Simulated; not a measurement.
## Molecular dynamics of CH$_{6}$AlFSi$_{2}$

Input file:

```yaml
crystal:
  periodic: [false, false, false]
  atoms:
    - { symbol: F, position_ang: [2.094208, -2.58224, 1.132033] }
    - { symbol: Al, position_ang: [1.216837, -1.400076, 0.363428] }
    - { symbol: Si, position_ang: [0.403787, 0.557484, 1.19443] }
    - { symbol: C, position_ang: [-0.688668, 0.683732, -0.367938] }
    - { symbol: Si, position_ang: [-0.336688, -0.98394, -1.23862] }
    - { symbol: H, position_ang: [-0.374367, -0.061556, 2.247094] }
    - { symbol: H, position_ang: [1.263443, 1.619994, 1.389916] }
    - { symbol: H, position_ang: [-1.741693, 0.802538, -0.173618] }
    - { symbol: H, position_ang: [-0.389819, 1.617377, -0.961074] }
    - { symbol: H, position_ang: [-0.195267, -0.696035, -2.655263] }
    - { symbol: H, position_ang: [-1.665932, -1.417743, -1.089866] }
basis:
  gaussian: { orbitals: STO-3G }
hamiltonian:
  xc: pbe
md:
  timestep: 0.5
  n_steps: 400
  ensemble: nve
  temperature: 500.0
  initial_velocities: maxwell_boltzmann
  seed: 594763
scf:
  lower_state_search: "off"
```

Command:

```bash
$ dft run input.yaml --threads 1 --pin off --max-ram 2048MiB --backend cpu --events-out ev --progress --plain --runs-dir out
```

It goes on from the last frame of an earlier run, with new velocities.

Output, in part (step lines, the closing report, with atoms numbered from 0):

```
md step     0: t =     0.00 fs  T =   500.0 K  F+E_penalty+E_count = -25872.77824331 eV  E_kin = 0.581670 eV  conserved = -25872.19657331 eV  (14 SCF iters)
md step     1: t =     0.50 fs  T =   478.4 K  F+E_penalty+E_count = -25872.75252491 eV  E_kin = 0.556498 eV  conserved = -25872.19602677 eV  (18 SCF iters)
md step     2: t =     1.00 fs  T =   458.6 K  F+E_penalty+E_count = -25872.72878461 eV  E_kin = 0.533460 eV  conserved = -25872.19532432 eV  (18 SCF iters)
md step     3: t =     1.50 fs  T =   450.7 K  F+E_penalty+E_count = -25872.71897404 eV  E_kin = 0.524266 eV  conserved = -25872.19470778 eV  (18 SCF iters)
md step     4: t =     2.00 fs  T =   463.2 K  F+E_penalty+E_count = -25872.73333478 eV  E_kin = 0.538915 eV  conserved = -25872.19442013 eV  (18 SCF iters)
md step     5: t =     2.50 fs  T =   500.3 K  F+E_penalty+E_count = -25872.77662115 eV  E_kin = 0.582020 eV  conserved = -25872.19460074 eV  (18 SCF iters)
md step     6: t =     3.00 fs  T =   559.4 K  F+E_penalty+E_count = -25872.84599112 eV  E_kin = 0.650766 eV  conserved = -25872.19522521 eV  (18 SCF iters)
md step     7: t =     3.50 fs  T =   632.1 K  F+E_penalty+E_count = -25872.93145166 eV  E_kin = 0.735342 eV  conserved = -25872.19610947 eV  (18 SCF iters)
[... lines left out ...]
md step   397: t =   198.50 fs  T =   388.2 K  F+E_penalty+E_count = -25872.64458523 eV  E_kin = 0.451552 eV  conserved = -25872.19303283 eV  (19 SCF iters)
md step   398: t =   199.00 fs  T =   399.5 K  F+E_penalty+E_count = -25872.65833005 eV  E_kin = 0.464707 eV  conserved = -25872.19362285 eV  (19 SCF iters)
md step   399: t =   199.50 fs  T =   437.8 K  F+E_penalty+E_count = -25872.70376331 eV  E_kin = 0.509286 eV  conserved = -25872.19447717 eV  (19 SCF iters)
md step   400: t =   200.00 fs  T =   491.7 K  F+E_penalty+E_count = -25872.76734405 eV  E_kin = 0.572011 eV  conserved = -25872.19533337 eV  (19 SCF iters)
Total energy: -25872.76736697 eV, -950.8066635445 hartree
Atom 0 at     2.039922    -2.641983     1.142173 Å, force    -0.762607     1.327298    -0.928194 eV/Å
Atom 1 at     1.211263    -1.369651     0.379046 Å, force     1.003565    -2.743485     0.678697 eV/Å
Atom 2 at     0.503595     0.576626     1.148337 Å, force    -2.489445     2.319219     3.102227 eV/Å
Atom 3 at    -0.828979     0.584564    -0.282850 Å, force     1.241485     0.347078     0.553462 eV/Å
Atom 4 at    -0.339239    -0.960174    -1.269241 Å, force     0.000890    -0.687619     1.051180 eV/Å
Atom 5 at    -0.382048     0.655797     2.454538 Å, force     0.903849    -1.223110    -1.569632 eV/Å
Atom 6 at     0.952619     1.905727     1.591502 Å, force     0.849154     0.056202    -1.108329 eV/Å
Atom 7 at    -1.779294     0.423239     0.232139 Å, force    -0.568998     0.494484    -0.282220 eV/Å
Atom 8 at    -0.752585     1.556210    -0.819487 Å, force    -0.693352    -0.495860    -0.005684 eV/Å
Atom 9 at     0.385609    -0.566971    -2.393037 Å, force     0.781552     0.669884    -1.625902 eV/Å
Atom 10 at    -1.393471    -1.811679    -1.794105 Å, force    -0.266092    -0.064091     0.134395 eV/Å
Dipole moment:     0.344638    -0.320682    -0.086403 e Å
```

The steps, from the saved trajectory:

```tsv
time (fs)	T (K)	potential energy less start (eV)	conserved less start (meV/atom)
0	500	0.000	0.00
6.5	805	-0.355	0.01
13	776	-0.323	-0.10
19.5	584	-0.097	-0.02
26	753	-0.295	-0.07
32.5	824	-0.379	-0.16
39	808	-0.358	0.07
45.5	500	0.000	0.02
52	964	-0.540	-0.04
58.5	748	-0.288	0.05
65	351	0.176	0.26
71.5	768	-0.313	-0.05
78	607	-0.123	0.14
84.5	647	-0.168	0.22
91	439	0.073	0.17
97.5	767	-0.310	0.10
104	555	-0.062	0.20
110.5	359	0.167	0.29
117	534	-0.039	0.09
123.5	606	-0.121	0.25
130	584	-0.096	0.19
136.5	578	-0.090	0.07
143	689	-0.218	0.12
149.5	737	-0.276	-0.04
156	541	-0.047	0.06
162.5	826	-0.381	-0.10
169	501	0.001	0.15
175.5	962	-0.540	-0.24
182	622	-0.141	0.09
188.5	744	-0.284	-0.05
195	865	-0.425	-0.09
```

All steps were run. The conserved energy stayed within 0.36 meV per atom of its start (net change 0.11 meV per atom), so the integration is sound. A run of 0.2 ps of so small a system gives no equilibrium averages. Limits of this set-up: minimal basis.

The same pairs are bonded in the first frame and the last. Pairs count as bonded within 1.25 times the sum of covalent radii (0.12 Å more for H–H).

Last frame:

```xyz
11
Properties=species:S:1:pos:R:3
F 2.040 -2.642 1.142
Al 1.211 -1.370 0.379
Si 0.504 0.577 1.148
C -0.829 0.585 -0.283
Si -0.339 -0.960 -1.269
H -0.382 0.656 2.454
H 0.953 1.906 1.591
H -1.779 0.423 0.232
H -0.753 1.556 -0.820
H 0.386 -0.567 -2.393
H -1.393 -1.812 -1.794
```

Time of the run: 10 min on 1 thread of Arm Neoverse V2, with other jobs on the host, peak memory 0.083 GiB.
